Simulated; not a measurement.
```yaml
crystal:
  periodic: [false, false, false]
  atoms:
    - {symbol: C, position_ang: [4.699089, -0.092712, -0.234508]}
    - {symbol: C, position_ang: [3.195806, -0.042370, -0.148679]}
    - {symbol: C, position_ang: [2.513801, -0.445376, 1.017625]}
    - {symbol: C, position_ang: [1.116240, -0.424311, 1.087867]}
    - {symbol: C, position_ang: [0.337438, -0.003366, -0.013320]}
    - {symbol: C, position_ang: [-1.141881, 0.020917, 0.057710]}
    - {symbol: C, position_ang: [-1.810659, 0.312646, 1.270472]}
    - {symbol: C, position_ang: [-3.204468, 0.337296, 1.344599]}
    - {symbol: C, position_ang: [-3.981182, 0.066842, 0.193313]}
    - {symbol: C, position_ang: [-5.412370, 0.089031, 0.261382]}
    - {symbol: N, position_ang: [-6.585630, 0.106570, 0.315840]}
    - {symbol: C, position_ang: [-3.326777, -0.226589, -1.026362]}
    - {symbol: C, position_ang: [-1.932187, -0.246728, -1.085565]}
    - {symbol: C, position_ang: [1.020643, 0.400292, -1.183561]}
    - {symbol: C, position_ang: [2.417724, 0.383586, -1.245921]}
    - {symbol: H, position_ang: [5.105003, 0.769192, -0.801469]}
    - {symbol: H, position_ang: [5.168371, -0.098143, 0.768782]}
    - {symbol: H, position_ang: [5.037287, -1.011715, -0.760877]}
    - {symbol: H, position_ang: [3.093475, -0.788672, 1.889552]}
    - {symbol: H, position_ang: [0.617756, -0.770839, 2.005951]}
    - {symbol: H, position_ang: [-1.222072, 0.556004, 2.167439]}
    - {symbol: H, position_ang: [-3.707413, 0.573613, 2.293489]}
    - {symbol: H, position_ang: [-3.925241, -0.445850, -1.922435]}
    - {symbol: H, position_ang: [-1.439937, -0.504140, -2.035113]}
    - {symbol: H, position_ang: [0.446907, 0.768866, -2.047556]}
    - {symbol: H, position_ang: [2.920288, 0.715957, -2.168668]}
basis:
  gaussian: {orbitals: def2-TZVP}
magnetization: {spin_polarized: true, initial_magnetization: 2}
hamiltonian: {xc: pbe0, dispersion: d4}
scf: {omitted_lower_state_checks: [starts]}
output: {orbitals: {seedname: orbitals}}
```

```sh
$ dft run in.yaml --threads 4 --pin off --events-out ev --progress --plain --max-ram 6963MiB
```

Question: Does this run fit into the memory that it is given?

Answer: No. It has 531 basis functions, and the program plans for 8 GiB where 7 GiB are given.

Timing: the PBE0-D4/def2-TZVP single point behind this (26 atoms in its input) lasted 5.5 s of wall time on 4 threads of AMD EPYC 9R45. The host was shared with other jobs. The program was a development build.
